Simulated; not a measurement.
Gas-phase electronic energies from the program, PBE0-D4/def2-TZVP geometries. CBS: MP2 limit from def2 TZ/QZ plus the TZ coupled-cluster correction, frozen cores. This one scheme is used for every species. Functionals use def2-TZVPP. Each species was taken in one conformer, which may not be the lowest.

Reaction (ligand exchange at the Si–S bond): `CO[SiH2]S[SiH2]F` + `O=CO` → `O=CO[SiH2]F` + `CO[SiH2]S`

CCSD(T)/CBS gives -5.2 kcal/mol.

(1) Another level gave -10.2 kcal/mol. Which?
A. B2PLYP/def2-TZVPP
B. PBE/def2-TZVPP
C. HF/def2-TZVPP
D. MP2/def2-TZVPP

Largest T1 diagnostic among the species: 0.016.

Results:

(1) C. HF/def2-TZVPP -10.2, PBE -2.6, B2PLYP -6.4, MP2/def2-TZVPP -5.0 kcal/mol.

In def2-TZVPP, CCSD(T) changes the Hartree–Fock value by +4.3 kcal/mol (the triples alone add +0.9 kcal/mol) and MP2 changes it by +5.2 kcal/mol. The D4 term adds +2.5 kcal/mol with B3LYP and +1.4 kcal/mol with PBE0; it sums over pairs of atoms, weighted by their polarisabilities, and B3LYP, whose exchange is more repulsive, gets the larger term. From PBE to PBE0 (25 % exact exchange), in def2-TZVPP and without D4, ΔE moves by −0.8 kcal/mol.

B3LYP here is the variant with VWN-RPA as its local correlation; programs differ in this.

CCSD(T)/CBS has its own doubt, a few kJ/mol and more with outer-core shells, so smaller differences from it don't rank the levels.

Wall-clock times of runs on species here (5 to 13 atoms): PBE0-D4/def2-TZVPP single point (4 runs), 1.6 to 3.6 s each on 2 threads, plus one NVIDIA H100 GPU for one of the runs; PBE0-D4/def2-TZVP vibrational analysis (3 runs), 42 s to 1.7 min each on 2 threads, plus one NVIDIA H100 GPU for one of the runs. They ran on various AMD EPYC and Arm Neoverse processors. The hosts and some GPUs were shared with other jobs. The program was a development build.
